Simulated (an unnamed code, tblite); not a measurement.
Cost and result up the ladder for `C[Si](C)(C)C#Cc1cc2sc(-c3cc4sc(-c5cc6sc(C#C[Si](C)(C)C)cc6s5)cc4s3)cc2s1` (60 atoms). The state is a singlet with charge 0. Geometry: PBE-D4/def2-SVP.

```xyz
60

C     0.702  -11.091    7.834
Si    1.150  -11.336    6.014
C    -0.035  -12.567    5.204
C     2.939  -11.919    5.841
C     0.993   -9.711    5.146
C     0.900   -8.622    4.564
C     0.781   -7.385    3.907
C     1.778   -6.646    3.262
C     1.266   -5.446    2.719
S     1.943   -4.115    1.823
C     0.371   -3.308    1.745
C     0.234   -2.040    1.074
C    -0.918   -1.258    0.947
C    -0.668   -0.074    0.218
S    -1.629    1.289   -0.283
C    -0.236    2.038   -1.077
C    -0.372    3.306   -1.748
C     0.624    4.043   -2.396
C     0.116    5.246   -2.941
S     0.796    6.571   -3.838
C    -0.782    7.384   -3.908
C    -0.900    8.622   -4.564
C    -0.993    9.712   -5.145
Si   -1.149   11.338   -6.011
C    -0.191   11.242   -7.638
C    -0.428   12.687   -4.899
C    -2.984   11.654   -6.334
C    -1.778    6.647   -3.260
C    -1.266    5.446   -2.719
S    -1.943    4.116   -1.821
C     0.917    1.256   -0.950
C     0.667    0.072   -0.221
S     1.628   -1.291    0.280
C    -0.626   -4.046    2.390
C    -0.117   -5.248    2.937
S    -0.798   -6.575    3.832
H     1.381  -10.358    8.315
H     0.780  -12.051    8.387
H    -0.336  -10.717    7.940
H    -1.084  -12.215    5.276
H     0.207  -12.704    4.131
H     0.032  -13.557    5.702
H     3.214  -12.047    4.774
H     3.082  -12.893    6.353
H     3.641  -11.188    6.290
H     2.819   -6.988    3.205
H    -1.888   -1.545    1.371
H     1.668    3.713   -2.462
H    -0.595   10.442   -8.290
H    -0.259   12.204   -8.186
H     0.881   11.025   -7.455
H    -0.969   12.736   -3.933
H     0.642   12.492   -4.682
H    -0.505   13.679   -5.390
H    -3.555   11.687   -5.384
H    -3.419   10.855   -6.967
H    -3.126   12.624   -6.855
H    -2.818    6.991   -3.199
H     1.887    1.544   -1.374
H    -1.671   -3.719    2.451
```

The unnamed code on 2 threads of AMD EPYC 7R13 on a shared host and a share (18 GiB) of an NVIDIA H100 80GB HBM3; xTB runs through tblite. Times are rough, summed over both states, and most runs start from the orbitals of an earlier one. PBE0-D4/def2-SVP serves as the yardstick here, not as an exact answer. The other state is a doublet.

The xTB rows come from tblite. Single mean-field runs in def2-SVP are fitted with def2-universal-jkfit.

Raw xTB energies of ions are shifted by several eV.

```tsv
level	functions	vertical IE (eV)	difference from PBE0-D4/def2-SVP (eV)
PBE0-D4/def2-SVP (with forces)	656	6.31	0.00
PBE-D4/def2-SVP	656	5.98	-0.33
LDA (SPW92)/def2-SVP (with forces)	656	6.12	-0.19
GFN2-xTB	208	11.05	4.74
GFN1-xTB	232	11.68	5.37
```

Task: Estimate how long each takes.

Result: LDA (SPW92)/def2-SVP (with forces) 16 s; PBE-D4/def2-SVP 18 s; PBE0-D4/def2-SVP (with forces) 22 s. On shared hardware such times vary by a factor of up to 3.
